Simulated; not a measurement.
A geometry optimisation was started from the structure below. C2H8GaN, drawn as CN[CH2][GaH2].

```xyz
12

C      0.3508     0.5604     0.0148
N     -0.4707    -0.6116     0.2412
C     -1.8652    -0.3227    -0.0599
Ga     2.2511     0.0708     0.4541
H      0.0564     1.4116     0.6562
H      0.3638     0.8949    -1.0322
H     -0.1794    -1.3285    -0.4727
H     -2.2121     0.5555     0.5504
H     -2.4559    -1.2238     0.1848
H     -1.9395    -0.0200    -1.1110
H      3.2759     1.2901     0.4079
H      2.8247    -1.2768     0.1662
```
Charge 0, spin multiplicity 1.

Task: Describe the outcome of relaxing it with PBE0/def2-TZVP, restricted.

Result: After 10 energy evaluations the energy has fallen by 9.32 kcal/mol and the intended bonds are there. The end point (C1): minimum.

Final geometry:
Distances (Å): C1–N2 1.448, C1–Ga4 1.977, C1–H5 1.098, C1–H6 1.109, N2–C3 1.446, N2–H7 1.011, C3–H8 1.094, C3–H9 1.093, C3–H10 1.104, Ga4–H11 1.572, Ga4–H12 1.575; angles (°): N2–C1–Ga4 113.1, N2–C1–H5 109.2, N2–C1–H6 113.5, Ga4–C1–H5 107.3, Ga4–C1–H6 108.4, H5–C1–H6 104.8, C1–N2–C3 113.6, C1–N2–H7 110.8, C3–N2–H7 110.1, N2–C3–H8 109.5, N2–C3–H9 110.0, N2–C3–H10 113.7, H8–C3–H9 107.6, H8–C3–H10 107.4, H9–C3–H10 108.4, C1–Ga4–H11 120.6, C1–Ga4–H12 119.5, H11–Ga4–H12 120.0.

Another start of this set ends 47.6 kcal/mol lower at this level ([CH3][Ga]([CH3])[NH2]; C2v). Bonds are judged by distance (1.2 times the sum of covalent radii, 1.32 for bridging hydrogen, 1.5 where pieces are held stiffly; atoms across a flat four-ring of two O, N, S or halogen bridges, and doubly bridged s-block atoms, are not joined).
